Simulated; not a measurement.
Species: Bh2+. Configuration: [Rn] 5f14 6d4 7s1 (the NIST ground configuration).

Method: Dirac Kohn-Sham, LDA (Slater exchange, Perdew-Wang correlation), spin-unpolarised, spherical densities, finite nucleus; open shells fill j = l - 1/2 first; Fermi nuclear charge, rms radius 5.97 fm (estimated from 0.836 A^(1/3) + 0.57 fm); computed with a radial shooting solver on a logarithmic mesh with Libxc functionals.

Energy parts (hartree):
| part | energy |
|---|---|
| total | -41771.7878 |
| kinetic | 56807.6024 |
| electron-nucleus | -113033.3963 |
| Hartree | 15073.9770 |
| exchange-correlation | -619.9710 |

Orbitals (lengths in bohr, moments of r in powers of bohr; r(max) is where P^2 peaks; r(90%) holds 90 % of the orbital's charge):
| orbital | occ. | eigenvalue (hartree) | r(max) | r(90%) |
|---|---|---|---|---|
| 1s1/2 | 2 | -6215.965 | 0.005951 | 0.0202 |
| 2s1/2 | 2 | -1235.830 | 0.03782 | 0.0707 |
| 2p1/2 | 2 | -1201.636 | 0.02539 | 0.0600 |
| 2p3/2 | 4 | -893.6252 | 0.03653 | 0.0767 |
| 3s1/2 | 2 | -327.0074 | 0.1081 | 0.172 |
| 3p1/2 | 2 | -310.5015 | 0.09878 | 0.164 |
| 3p3/2 | 4 | -236.8253 | 0.1205 | 0.195 |
| 3d3/2 | 4 | -210.8003 | 0.09140 | 0.173 |
| 3d5/2 | 6 | -197.4893 | 0.09685 | 0.181 |
| 4s1/2 | 2 | -91.13343 | 0.2394 | 0.357 |
| 4p1/2 | 2 | -83.19610 | 0.2338 | 0.355 |
| 4p3/2 | 4 | -62.59278 | 0.2741 | 0.413 |
| 4d3/2 | 4 | -50.12864 | 0.2602 | 0.411 |
| 4d5/2 | 6 | -46.64388 | 0.2709 | 0.426 |
| 4f5/2 | 6 | -30.22498 | 0.2228 | 0.412 |
| 4f7/2 | 8 | -29.22012 | 0.2274 | 0.419 |
| 5s1/2 | 2 | -22.83794 | 0.4802 | 0.700 |
| 5p1/2 | 2 | -19.38827 | 0.4863 | 0.721 |
| 5p3/2 | 4 | -13.69133 | 0.5641 | 0.840 |
| 5d3/2 | 4 | -8.64999 | 0.5882 | 0.918 |
| 5d5/2 | 6 | -7.82529 | 0.6113 | 0.957 |
| 5f5/2 | 6 | -2.05006 | 0.6809 | 1.26 |
| 5f7/2 | 8 | -1.89951 | 0.6951 | 1.30 |
| 6s1/2 | 2 | -4.21802 | 0.9781 | 1.49 |
| 6p1/2 | 2 | -3.07735 | 1.039 | 1.64 |
| 6p3/2 | 4 | -2.05331 | 1.246 | 2.01 |
| 6d3/2 | 4 | -0.82894 | 1.577 | 2.89 |
| 6d5/2 | 0 | -0.75682 | 1.673 | 3.07 |
| 7s1/2 | 1 | -0.83713 | 2.320 | 3.69 |

The highest occupied level is 6d3/2 at -22.557 eV. For comparison, the ionisation energy in NIST's Atomic Spectra Database is 26.7 eV (semi-empirical). In exact Kohn-Sham theory the highest level is minus the ionisation energy, but local and semilocal functionals leave it too shallow, through self-interaction and a potential that decays too fast; potentials with the right tail come closer. The electron density at the nucleus is 2.234e+07 e/bohr^3. Summed over all electrons, <r^2> = 60.74 bohr^2, which gives a Langevin (diamagnetic) susceptibility term of -48.1 x 10^-6 cm^3/mol.

Beside tabulated values, note that spin-unpolarised runs miss the spin-polarisation part of the exchange energy of open shells.

The run behind this took 0.28 s of wall time on one thread (processor not recorded).
